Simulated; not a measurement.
Valence configurations of Lr IV (all share [Rn]). All-electron calculation, scalar-relativistic Kohn-Sham, PBE, spin-polarised, spherical densities, point nucleus; open shells are filled with parallel spins first (spin-orbit coupling, left out, can overturn this in heavy ions). Program: a radial shooting solver on a logarithmic mesh with Libxc functionals. Energies are relative to 5f14; eigenvalues in eV for spin up.

| valence | E (eV) | moment (Bohr magnetons) | e(5f) | e(6d) | e(7p) | e(7s) |
|---|---|---|---|---|---|---|
| 5f14 | 0.000 | 0 | -37.552 | - | - | - |
| 5f13 7s1 | 14.172 | 2 | -45.248 | - | - | -28.167 |
| 5f12 6d2 | 33.395 | 4 | -49.037 | -27.915 | - | - |
| 5f12 7s1 7p1 | 42.433 | 4 | -54.969 | - | -22.042 | -31.487 |
| 5f12 7s2 | 34.011 | 2 | -53.253 | - | - | -29.811 |
| 5f13.5 7p0.5 | 10.637 | 1 | -42.241 | - | -19.190 | - |
| 5f12 6d1 7p1 | 42.247 | 4 | -52.860 | -30.476 | -21.226 | - |
| 5f10 6d4 | 78.663 | 8 | -60.730 | -31.621 | - | - |
| 5f13 7p1 | 22.785 | 2 | -46.999 | - | -20.547 | - |
| 5f13.5 6d0.5 | 7.296 | 1 | -40.404 | -24.817 | - | - |

NIST lists [Rn] 5f14 as the ground configuration; this level of theory agrees among the configurations tried. The energies are those of spherical high-spin densities, not of single terms.

Time and hardware: 10 timed runs behind this took 0.37 to 0.4 s of wall time each (median 0.38 s), on one thread (processor not recorded).
